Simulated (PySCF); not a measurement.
Species: C4H5F3OS.
Cartesian coordinates in Å at the GFN2-xTB level; atoms count from 1:
```
atom  x, y, z in Å
F1    -2.9432    1.6683    0.0644
C2    -2.2560    0.5646    0.3226
F3    -2.4927    0.2363    1.5993
F4    -2.8114   -0.4240   -0.4058
O5    -0.9814    0.7642    0.0362
C6    -0.0990   -0.3325    0.2515
C7     1.2564   -0.0720   -0.4005
C8     2.1030   -0.2775    0.8573
S9     0.6248   -0.4242    1.9334
H10   -0.5929   -1.2677   -0.0244
H11    1.2936    0.9533   -0.7640
H12    1.4871   -0.7498   -1.2203
H13    2.7337    0.5604    1.1400
H14    2.6774   -1.2000    0.8682
```

Method: B3LYP/def2-SVPD in PySCF (dipole) on a GFN2-xTB geometry, gas phase.

Masses are those of the commonest isotopes; rigid-rotor values at the optimised geometry. The values belong to one conformer with, in the numbering `[F:1][C:2]([F:3])([F:4])[O:5][C@H:6]1[CH2:7][CH2:8][S:9]1`, C2–O5–C6–C7 167°.

(1) Give the principal moments of inertia and the rotational constants in cm⁻¹.

(2) Classify the top.

(3) Is it planar, by Δ = Ic − Ia − Ib?

(4) Which lines would a microwave search look for?

## Answers

(1) Ia = 166.85, Ib = 593.46, Ic = 655.67 u·Å²; 505379 MHz·u·Å²/I gives 3029, 851.6 and 770.8 MHz, that is A = 0.10104, B = 0.02841, C = 0.02571 cm⁻¹.

(2) A near-prolate asymmetric top. Ray's parameter κ = (2B − A − C)/(A − C) = -0.928; −1 is the prolate and +1 the oblate limit.

(3) Not planar: Δ = Ic − Ia − Ib = -104.64 u·Å². For a rigid frame Δ = −2 Σ m c², so Σ m c² = 52.32 u·Å² lies off the ab plane: 5.29 from hydrogen and 47.03 from heavier atoms. The atom farthest from that plane is 1.44 Å away.

(4) The dipole components are |μa| = 2.88 D, |μb| = 1.99 D, |μc| = 0.57 D. The squared components, which scale the intensities, stand as 1.00 : 0.48 : 0.04 (a : b : c). Some lines, for components of 0.1 D or more:

| type | branch | J(Ka,Kc) | MHz | lower level (cm⁻¹) |
| --- | --- | --- | --- | --- |
| b | R | 2(0,2) ← 1(1,1) | 1065 | 0.127 |
| a | R | 1(0,1) ← 0(0,0) | 1622 | 0.000 |
| c | Q | 2(1,2) ← 2(0,2) | 2099 | 0.162 |
| c | Q | 1(1,1) ← 1(0,1) | 2177 | 0.054 |
| b | Q | 1(1,0) ← 1(0,1) | 2258 | 0.054 |
| b | Q | 2(1,1) ← 2(0,2) | 2341 | 0.162 |
| a | R | 2(1,2) ← 1(1,1) | 3164 | 0.127 |
| a | R | 2(0,2) ← 1(0,1) | 3243 | 0.054 |
| a | R | 2(1,1) ← 1(1,0) | 3326 | 0.129 |
| b | R | 1(1,1) ← 0(0,0) | 3800 | 0.000 |
| c | R | 1(1,0) ← 0(0,0) | 3881 | 0.000 |
| b | R | 2(1,2) ← 1(0,1) | 5341 | 0.054 |
| c | R | 2(1,1) ← 1(0,1) | 5584 | 0.054 |
| c | Q | 2(2,1) ← 2(1,1) | 6532 | 0.240 |
| b | Q | 2(2,0) ← 2(1,1) | 6534 | 0.240 |
| b | Q | 2(2,1) ← 2(1,2) | 6775 | 0.232 |
| b | R | 2(2,1) ← 1(1,0) | 9858 | 0.129 |
| c | R | 2(2,0) ← 1(1,0) | 9860 | 0.129 |
| c | R | 2(2,1) ← 1(1,1) | 9939 | 0.127 |
| b | R | 2(2,0) ← 1(1,1) | 9941 | 0.127 |

No frequency check. Constants of a rigid frame at the computed geometry: no zero-point averaging, no centrifugal distortion.

The TDDFT B3LYP/def2-SVPD run behind this (14 atoms in its input) took 63 s of wall time on one thread of Intel Xeon Platinum 8488C, with a peak memory of 0.95 GiB. The host was shared, so the time is rough.
